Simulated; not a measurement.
Program: an electronic-structure code. Geometries: PBE0-D4/def2-TZVP. ΔE: electronic, gas phase. CCSD(T)/CBS is the MP2 limit (def2-TZVPP, def2-QZVPP) plus CCSD(T) − MP2 in def2-TZVPP, frozen cores. Functionals use def2-TZVPP. Scalar relativity is left out up to krypton. Each species was taken in one conformer, which may not be the lowest.

Consider the ligand exchange at a Zn–O bond: `CC[O][Zn][Cl]` + silanol → `[SiH3][O][Zn][Cl]` + ethanol.

CCSD(T)/CBS gives -7.1 kcal/mol.

Another level gave -7.0 kcal/mol. Which?
A. revPBE-D4/def2-TZVPP
B. HF/def2-TZVPP
C. LC-ωPBE/def2-TZVPP
D. r2SCAN-D4/def2-TZVPP

C. LC-ωPBE -7.0, HF/def2-TZVPP -9.2, revPBE-D4 -5.1, r2SCAN-D4 -6.0 kcal/mol.

Largest T1 diagnostic among the species: 0.015.

At CCSD(T), def2-SVP lies −1.5 kcal/mol from the extrapolated value and def2-TZVPP −0.1 kcal/mol. In def2-TZVPP, CCSD(T) changes the Hartree–Fock value by +2.0 kcal/mol (the triples alone add +0.4 kcal/mol) and MP2 changes it by +2.3 kcal/mol. From PBE to PBE0 (25 % exact exchange), in def2-TZVPP and without D4, ΔE moves by −1.4 kcal/mol.

CCSD(T)/CBS has its own doubt, a few kJ/mol, so smaller differences from it don't rank the levels.

Wall-clock times of runs on species here (6 to 10 atoms): CCSD(T)/def2-SVP single point (2 runs), 0.4 to 2 s each on 2 threads; PBE0-D4/def2-TZVP vibrational analysis (4 runs), 22 s to 3.3 min each on 2 to 4 threads. The processor was Arm Neoverse V1 (where recorded). Some hosts were shared, so the times are rough. The program was a development build.
